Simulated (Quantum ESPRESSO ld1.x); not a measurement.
Q: Species: U21+. Configuration: [Xe] 4f14 5d3. All-electron calculation, scalar-relativistic Kohn-Sham, LDA (Slater exchange, Perdew-Zunger correlation), spin-polarised, spherical densities, point nucleus; open shells are filled with parallel spins first. Program: ld1.x of Quantum ESPRESSO 7.5. Some entries of the table are withheld. Estimate them.

orbital,occ.,eigenvalue (hartree),<r^2> (bohr^2)
1s up,1,-4281.36,0.0002615
1s down,1,-4281.36,0.0002615
2s up,1,-814.763,0.003908
2s down,1,-814.734,0.003908
2p up,3,-679.665,0.003497
2p down,3,-679.640,0.003497
3s up,1,-218.482,0.02502
3s down,1,-218.465,0.02502
3p up,3,-180.993,0.02684
3p down,3,-180.976,0.02684
3d up,5,-148.592,0.02233
3d down,5,-148.569,0.02233
4s up,1,-68.0913,0.1150
4s down,1,-68.0626,0.1150
4p up,3,-55.7991,0.1340
4p down,3,-55.7699,0.1340
4d up,5,-43.4886,0.1453
4d down,5,-43.4546,0.1452
4f up,7,-30.4553,0.1422
4f down,7,-30.4192,0.1418
5s up,1,-27.2908,0.4592
5s down,1,-27.1590,0.4577
5p up,3,-23.1797,0.5558
5p down,3,-23.0321,0.5546
5d up,3,-18.7330,0.6801
5d down,0,-18.5789,0.6801
6s up,0,-14.5400,1.411
6s down,0,-14.4337,1.421
6p up,0,-12.8098,(1)
6p down,0,-12.7210,(2)

A: 
(1) 6p up <r^2> (bohr^2): 1.684
(2) 6p down <r^2> (bohr^2): 1.699

The run behind this took 0.89 s of wall time on one thread (processor not recorded).
